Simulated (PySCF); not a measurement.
Parent: `[CH:1]#[C:2][CH2:3][PH2+:4][CH2:5][CH2:6][CH2:7][CH3:8]` (charge +1) with C2–C3–P4–C5 -179°, C3–P4–C5–C6 -167°, P4–C5–C6–C7 -57°, C5–C6–C7–C8 -174°, [C7H14P]+.

Method used: PBE0-D3(BJ)/def2-SVP geometry optimisation, gas phase (PySCF). One conformer each, not checked by frequencies here.

```csv
coordinate of the parent,value
C1≡C2,1.209 Å
C2–C3,1.450 Å
C3–P4,1.822 Å
P4–C5,1.808 Å
C5–C6,1.531 Å
C6–C7,1.524 Å
C7–C8,1.520 Å
C1–C2–C3,177.8°
C2–C3–P4,109.2°
C3–P4–C5,113.6°
P4–C5–C6,113.8°
C5–C6–C7,114.5°
C6–C7–C8,112.7°
```

How does the shared frame change in `[CH3:1][CH2:2][CH2:3][CH2:4][PH2+:5][CH2:6][OH:7]` (charge +1) with C1–C2–C3–C4 -175°, C2–C3–C4–P5 -57°, C3–C4–P5–C6 -167°, C4–P5–C6–O7 180°, P5–C6–O7–H 180°, [C5H14OP]+? Atoms pair as C3 = C6, P4 = P5, C5 = C4, C6 = C3, C7 = C2, C8 = C1 (parent first).

```
  parent  relative  value in the relative  change
   C3–P4     C6–P5                1.827 Å  +0.005
   P4–C5     P5–C4                1.808 Å   0.000
   C5–C6     C4–C3                1.530 Å  -0.001
   C6–C7     C3–C2                1.524 Å   0.000
   C7–C8     C2–C1                1.520 Å   0.000
C3–P4–C5  C6–P5–C4                 112.9°    -0.7
P4–C5–C6  P5–C4–C3                 114.1°    +0.3
C5–C6–C7  C4–C3–C2                 114.5°     0.0
C6–C7–C8  C3–C2–C1                 112.7°     0.0
```

Of the parent's bonds, C3–P4 changes most (+0.005 Å). Bonds of the relative outside the shared frame: C6–O7 1.383 Å. Point group C1 → C1.

Time and hardware: of two timed runs behind this (PBE0-D3(BJ)/def2-SVP geometry optimisation; inputs of 21 to 22 atoms), the shorter took 82 s of wall time and the longer 87 s, on one thread of Intel Xeon 6975P-C or Intel Xeon Platinum 8488C. The hosts were shared with other jobs.
